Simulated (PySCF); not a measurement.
Someone meant to run B3LYP/def2-SVP (PySCF) on HNaO, singlet, at a GFN2-xTB geometry (such geometries of metal compounds can be far from the true shape).

PySCF was given this input:
```python
from pyscf import gto, scf, dft

mol = gto.M(
    atom='''
Na   -0.60708701   -0.34567032   -0.49916222
O     0.68596288    0.34473088    0.56471073
H     1.19025406    1.04452643    0.97309857
''',
    basis='def2-svp',
    verbose=4,
)

mf = dft.RKS(mol)
mf.xc = 'b3lyp'
mf.kernel
print('E =', mf.e_tot)
```

The log (banner, timings and long lists left out):

```
PySCF version 2.14.0

[INPUT] verbose = 4
[INPUT] num. atoms = 3
[INPUT] num. electrons = 20
[INPUT] charge = 0
[INPUT] spin (= nelec alpha-beta = 2S) = 0
[INPUT] symmetry False subgroup None
[INPUT] Mole.unit = angstrom
[INPUT] Symbol           X                Y                Z      unit          X                Y                Z       unit  Magmom
[INPUT]  1 Na    -0.607087010000  -0.345670320000  -0.499162220000 AA   -1.147228182681  -0.653222234191  -0.943279887530 Bohr   0.0
[INPUT]  2 O      0.685962880000   0.344730880000   0.564710730000 AA    1.296281974818   0.651446949880   1.067148619303 Bohr   0.0
[INPUT]  3 H      1.190254060000   1.044526430000   0.973098570000 AA    2.249254192052   1.973868882570   1.838889789506 Bohr   0.0

nuclear repulsion = 32.2966517598208
number of shells = 16
number of NR pGTOs = 64
number of NR cGTOs = 34
basis = def2-svp
ecp = {}
E = 0
```

**Question.** Diagnose this run.

**Answer.** mf.kernel was named but not called. No SCF is run; the script ends without an error and prints an energy of 0. Mend: mf.kernel().
```diff
 mf.xc = 'b3lyp'
-mf.kernel
-print('E =', mf.e_tot)
+mf.kernel()
```
The mended run converges to -238.00793 Eh.
